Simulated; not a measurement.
Results of a calculation; reference values are marked as such.
All-electron atom: Cs V in [Kr] 4d8 5s2 5p3 6s2 (not the ground configuration).

Level of theory: scalar-relativistic Kohn-Sham, Wu-Cohen GGA, spin-polarised, spherical densities, finite nucleus; open shells are filled with parallel spins first (spin-orbit coupling, left out, can overturn this in heavy ions); Fermi nuclear charge, rms radius 4.8041 fm (a radial shooting solver on a logarithmic mesh with Libxc functionals).

Energy parts (hartree):
| part | energy |
|---|---|
| total | -7774.5944 |
| kinetic | 8191.6650 |
| electron-nucleus | -18682.9807 |
| Hartree | 2904.9552 |
| exchange-correlation | -188.2339 |

Orbitals (lengths in bohr, moments of r in powers of bohr; r(90%) holds 90 % of the orbital's charge):
| orbital | occ. | eigenvalue (hartree) | r(90%) |
|---|---|---|---|
| 1s up | 1 | -1318.275 | 0.0470 |
| 1s down | 1 | -1318.266 | 0.0470 |
| 2s up | 1 | -209.2913 | 0.173 |
| 2s down | 1 | -209.2558 | 0.173 |
| 2p up | 3 | -188.0923 | 0.160 |
| 2p down | 3 | -188.0608 | 0.160 |
| 3s up | 1 | -45.76493 | 0.439 |
| 3s down | 1 | -45.74118 | 0.439 |
| 3p up | 3 | -38.94272 | 0.445 |
| 3p down | 3 | -38.91624 | 0.445 |
| 3d up | 5 | -28.92819 | 0.428 |
| 3d down | 5 | -28.89330 | 0.428 |
| 4s up | 1 | -10.79825 | 0.985 |
| 4s down | 1 | -10.69026 | 0.985 |
| 4p up | 3 | -8.58233 | 1.06 |
| 4p down | 3 | -8.47411 | 1.06 |
| 4d up | 5 | -5.33645 | 1.20 |
| 4d down | 3 | -5.22691 | 1.20 |
| 5s up | 1 | -2.99140 | 2.16 |
| 5s down | 1 | -2.85453 | 2.18 |
| 5p up | 3 | -2.35849 | 2.42 |
| 5p down | 0 | -2.22482 | 2.46 |
| 6s up | 1 | -1.18379 | 4.27 |
| 6s down | 1 | -1.15666 | 4.35 |

The highest occupied level is 6s down at -31.474 eV. The configuration is held as typed, so some empty levels lie below it. Spin moment in Bohr magnetons: 5.

Timing: the calculation behind this took 0.29 s on one thread (processor not recorded).
